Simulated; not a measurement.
Reactions of CH$_{7}$NO$_{2}$Si, SMILES `N[SiH2]OCO`.

Calculated with an electronic-structure code (gas phase, PBE0-D4/def2-TZVP geometries, no zero-point term in ΔE). CCSD(T)/CBS is the MP2 limit (def2-TZVPP, def2-QZVPP) plus CCSD(T) − MP2 in def2-TZVPP, frozen cores. This one scheme is used for every species, atoms too. Functionals use def2-TZVPP. No spin–orbit coupling; open shells (•) take unrestricted orbitals. Spin–orbit coupling would lower the free atoms: a little for C, O, Si. Each species was taken in one conformer, which may not be the lowest.

```json
{"reaction": "`N[SiH2]OCO` + H₂ → `OCO[SiH3]` + NH₃", "CCSD(T)/CBS(def2) (kJ/mol)": "53"}
{"reaction": "`N[SiH2]OCO` → `NC(O)O[SiH3]`", "CCSD(T)/CBS(def2) (kJ/mol)": "?"}
{"reaction": "`N[SiH2]OCO` + CH₄ → `C[SiH2]OCO` + NH₃", "CCSD(T)/CBS(def2) (kJ/mol)": "64"}
{"reaction": "`N[SiH2]OCO` + H₂ → `CO[SiH2]N` + H₂O", "CCSD(T)/CBS(def2) (kJ/mol)": "?"}
{"reaction": "`N[SiH2]OCO` + H–F → `OCO[SiH2]F` + NH₃", "CCSD(T)/CBS(def2) (kJ/mol)": "?"}
{"reaction": "`N[SiH2]OCO` + `CCO` → `CCO[SiH2]N` + `OCO`", "CCSD(T)/CBS(def2) (kJ/mol)": "-8"}
{"reaction": "`N[SiH2]OCO` + `N[SiH3]` → `N[SiH2][SiH2]N` + `OCO`", "CCSD(T)/CBS(def2) (kJ/mol)": "113"}
{"reaction": "`N[SiH2]OCO` + SiH₄ → `N[SiH2]OC[SiH3]` + H₂O", "CCSD(T)/CBS(def2) (kJ/mol)": "-33"}
{"reaction": "`N[SiH2]OCO` → C• + 7 H• + N• + 2 O• + Si•", "CCSD(T)/CBS(def2) (kJ/mol)": "4403"}
{"reaction": "`N[SiH2]OCO` → `OCO` + `N[SiH]`", "CCSD(T)/CBS(def2) (kJ/mol)": "259"}
```

(1) Fill in the missing values. (Best estimate.)

Largest T1 diagnostic: 0.015, for `N[SiH]`.

Results:

(1) The calculation gave: `N[SiH2]OCO` → `NC(O)O[SiH3]`: +93.1 kJ/mol; `N[SiH2]OCO` + H₂ → `CO[SiH2]N` + H₂O: -72.5 kJ/mol; `N[SiH2]OCO` + H–F → `OCO[SiH2]F` + NH₃: -86.3 kJ/mol.

Wall-clock times of runs on species here (2 to 14 atoms): PBE0-D4/def2-TZVPP single point (19 runs), 0.05 to 4 s each; MP2/def2-QZVPP single point (9 runs), 11 to 46 s each. They ran on 2 to 4 threads of various AMD EPYC, Arm Neoverse and Intel Xeon processors (where recorded). Some hosts were shared with other jobs. The program was a development build.
